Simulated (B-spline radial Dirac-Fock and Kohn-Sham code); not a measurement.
**Pa⁴⁺ 5d5/2: cross section and angular parameters**

System: the Pa⁴⁺ ion, configuration [Rn] 5f1; threshold 138.2 eV (orbital energy of the model). These are calculated numbers from a B-spline atomic structure program; the model is Dirac-Hartree-Slater photoionisation with a Latter tail; cross sections with all multipoles, angular parameters from the dipole term and its interference with E2.

For linearly polarised light dσ/dΩ = σ/(4π) [1 + β P₂(cos θ) + (δ + γ cos²θ) sin θ cos φ], with θ from the polarisation vector and φ the angle between the beam and the projection of the electron momentum on the plane normal to the polarisation.

```csv
hν (eV),σ (kb),β,γ,δ
150,1130,1.465,-0.317,0.000
198,296,1.432,0.213,-0.004
302,144,-0.663,0.017,-0.001
400,150,-0.208,-0.046,0.074
432,150,-0.040,0.009,0.077
454,149,0.064,0.048,0.076
758,110,0.835,0.244,0.028
908,90.8,1.002,0.206,0.014
997,81.0,1.073,0.173,0.009
1000,80.7,1.076,0.172,0.009
1220,61.6,1.197,0.090,0.003
1230,60.9,1.201,0.087,0.002
1570,41.5,1.305,-0.001,0.002
1620,39.3,1.316,-0.009,0.002
1780,33.4,1.343,-0.030,0.003
2000,?,?,?,?
2010,26.7,1.371,-0.043,0.006
2530,17.1,1.403,-0.024,0.013
2984.4,12.1,1.411,0.029,0.020
2990,12.0,1.411,0.030,0.020
4000,6.22,1.401,0.203,0.036
4650,4.32,1.384,0.330,0.046
6000,2.24,1.340,0.593,0.068
7350,1.29,1.293,0.838,0.090
```

Problem. Give the values at 2000 eV.

Solution. σ = 27.0 kb, β = 1.370, γ = -0.043, δ = 0.006.
